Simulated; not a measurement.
Stepwise reaction of `C[SiH2]B(C)C` with hydrogen, as a gas-phase model of exchange steps in deposition or etching. ΔE in kJ/mol.

Program: an electronic-structure code. Geometries: PBE0-D4/def2-TZVP. ΔE: electronic, gas phase. CCSD(T)/CBS is the MP2 limit (def2-TZVPP, def2-QZVPP) plus CCSD(T) − MP2 in def2-TZVPP, frozen cores. This one scheme is used for every species. DFT in def2-TZVPP. B3LYP here is the variant with VWN-RPA as its local correlation; programs differ in this. Each species was taken in one conformer, which may not be the lowest.

```tsv
step	reaction	PBE-D4	B3LYP-D4	ωB97M-V	CCSD(T)/CBS
1	`C[SiH2]B(C)C` + H₂ → `CB(C)[SiH3]` + CH₄	-29.1	-33.9	-30.6	-29.9
```

Question: Give the row of step 2, `CB(C)[SiH3]` + H₂ → `CB[SiH3]` + CH₄. (Best estimate.)

Answer: Computed: 
| step | reaction | PBE-D4 | B3LYP-D4 | ωB97M-V | CCSD(T)/CBS |
| --- | --- | --- | --- | --- | --- |
| 2 | `CB(C)[SiH3]` + H₂ → `CB[SiH3]` + CH₄ | -11.7 | -18.9 | -17.0 | -17.1 |

Question: By hand: ΔE of the 2 steps together at CCSD(T)/CBS.

Answer: (-29.9) + (-17.1) = -47.0 kJ/mol, or -23.5 kJ/mol a step.

In ΔE each step is higher than the one before. All are downhill at CCSD(T)/CBS. PBE-D4 differs from CCSD(T)/CBS by 0.8 to 5.4 kJ/mol a step. Isolated molecules leave out the surface, adducts and barriers. Largest T1 diagnostic: 0.012.

Wall times of runs on species here (2 to 16 atoms): PBE-D4/def2-TZVPP single point (5 runs), 0.1 to 3 s each; PBE0-D4/def2-TZVP vibrational analysis (4 runs), 0.15 s to 1.8 min each. They ran on 2 to 4 threads of Arm Neoverse V2 (where recorded). Some hosts were shared, so the times are rough. The program was a development build.
